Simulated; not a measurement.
The same path of Cl2H2Si + H2O (8 atoms, charge 0, multiplicity 1) was run twice with different band settings. Lost on the way: Si1–H2, O6–H8. Made: Si1–O6, H2–H8.

The calculation used RKS PBE-D4/6-31G*.

Relaxed end points:

```xyz
8
Properties=species:S:1:pos:R:3
Si 0.370 0.041 -0.101
H 0.471 0.319 1.353
H 1.694 0.142 -0.783
Cl -0.842 1.431 -1.064
Cl -0.275 -1.904 -0.465
O -2.194 -0.121 1.434
H -2.689 0.475 0.836
H -2.430 -1.013 1.108
```

```xyz
8
Properties=species:S:1:pos:R:3
Si -0.122 -0.387 -0.762
H -1.672 1.150 3.317
H 1.310 -0.457 -0.391
Cl -0.563 1.486 -1.525
Cl -0.534 -1.777 -2.239
O -0.980 -0.699 0.619
H -1.954 -0.693 0.543
H -1.377 0.747 2.756
```

Common settings: movable images 9; climbing image yes; spring 5.0 eV/Å²; optimiser quadratic models (default); force threshold 0.05 eV/Å; iteration limit 60; end points relaxed.

| run | start path |
| --- | --- |
| 1 | through a guess of the saddle point |
| 2 | straight line |

Task: What does each run give, and how far can it be trusted?

Result: Run 1: converged after 27 iterations, highest image 1.368 eV above the first end. Neighbouring images differ by up to 1.6 eV, so the band resolves the path poorly. A vibrational analysis at the climbing image gives one clearly imaginary mode, 1268i cm⁻¹: a first-order saddle point.
Run 2: converged after 20 iterations, highest image 1.508 eV above the first end. The profile has 2 maxima (images 2, 5) with wells between them (image 3): this band takes more than one step, which may be the mechanism or a detour left from its start path. Neighbouring images differ by up to 1.7 eV, so the band resolves the path poorly. The order of the point at the top wasn't checked.
The orbitals stay closed-shell, which can raise the energy where a bond breaks towards radicals; this wasn't checked here.

Wall times: PBE-D4/6-31G* relaxation (2 runs, 8 atoms), 58 to 92 s each; PBE-D4/6-31G* vibrational analysis, 81 s; PBE-D4/6-31G* path search (2 runs, 8 atoms), 8 to 11 min each. They ran on one thread of Arm Neoverse V1. Launch command: `dft run input.yaml --threads 1 --pin off --max-ram 2048MiB --backend cpu --events-out ev --progress --plain --runs-dir out`. This isn't a like-for-like benchmark. The hosts were shared with other jobs. The program was a development build.
